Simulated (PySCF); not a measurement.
Compound: C5H5Cl2O2 (doublet state).
Structure used (GFN2-xTB), in Å, numbered top down from 1:
```
atom  x, y, z in Å
C1     1.868    0.448    0.196
C2     0.676   -0.010    0.935
C3    -0.268   -0.437   -0.168
O4    -0.957    0.547   -0.869
C5    -1.695    1.454   -0.230
O6    -1.885    1.543    0.943
C7    -0.364   -1.689   -0.640
Cl8   -1.352   -2.084   -1.993
Cl9    0.491   -3.003    0.045
H10    2.579   -0.270   -0.162
H11    1.920    1.452   -0.181
H12    0.218    0.786    1.521
H13    0.889   -0.866    1.573
H14   -2.120    2.129   -0.991
```

The hyperfine couplings belong to this conformer and change with its torsions.

The species is `[CH2]CC(OC=O)=C(Cl)Cl` [radical].

Level of theory: UKS B3LYP, pcH-1 on C Cl H O, non-relativistic, mean-field spin-orbit, GIAO in PySCF 2.14.0. Geometry: GFN2-xTB, one conformer, isolated molecule. The geometry wasn't refined by DFT: couplings that depend on bond lengths, twists or pyramidal angles can differ widely from those at the functional's own minimum. Stability of the SCF solution: not tested.

Problem. Give the principal g shifts and their parts.

Solution. 
```tsv
Δg (ppm)	1	2	3
relativistic mass correction	-149	-149	-149
gauge correction	33	13	27
orbital Zeeman/spin–orbit	311	940	1548
total	196	805	1427
```

So g = 2.00251, 2.00312, 2.00375 and g_iso = 2.00313; the tensor is rhombic: the two nearest values differ by 49 % of g3 − g1. 

Problem. At 9.721 GHz, how far is the centre of the isotropic spectrum from where a free electron (g = 2.002319) resonates?

Solution. B = hν/(g μB) with μB/h = 13.99624 MHz/mT gives 346.87 mT for the free electron and 346.73 mT at g_iso, 0.14 mT lower.

Problem. Average each term over the three axes. Which is largest in size?

Solution. The orbital-Zeeman/spin–orbit term 933, the mass correction -149 and the gauge correction 25 ppm, for a total of 809 ppm. The orbital-Zeeman/spin–orbit term is the largest in size. The mass correction is the same along every axis, so the anisotropy comes from the other two: their spans along these axes are 19 (gauge) and 1237 ppm (orbital Zeeman/spin–orbit).

Problem. What are the electron Larmor frequencies g μB B/h along the three axes at 1200 mT?

Solution. 33.6332, 33.6435, 33.6539 GHz for g1, g2 and g3, a range of 20.7 MHz.

Problem. In a frozen sample, at which fields do the three g values resonate at 9.5, 34, 94 and 263 GHz (hyperfine left aside), and which band first spreads them over more than twice a line width of 1.0 mT?

Solution. 
```csv
band,GHz,B(g3) mT,B(g2) mT,B(g1) mT,spread mT
X,9.5,338.74,338.85,338.95,0.21
Q,34.0,1212.34,1212.72,1213.09,0.75
W,94.0,3351.77,3352.81,3353.83,2.06
J,263.0,9377.81,9380.72,9383.58,5.77
```

The spread grows in proportion to the frequency. W band is the first where it exceeds 2.0 mT.

The Mulliken spin populations are largest on C1 (+1.05), C7 (+0.08) and C2 (-0.07). No atom but C1 exceeds +0.15. The angles at C1 add up to 358.5°, so it is nearly planar; its axial dipolar tensor and the negative couplings of its protons fit spin in a p orbital normal to that plane.

The HOMO–LUMO gaps are 4.92 eV among the α and 4.81 eV among the β orbitals.

The PySCF run behind this (14 atoms in its input) took 1.7 min of wall time on one thread of Arm Neoverse V2, with a peak memory of 1.1 GiB. The host was shared, so the time is rough.
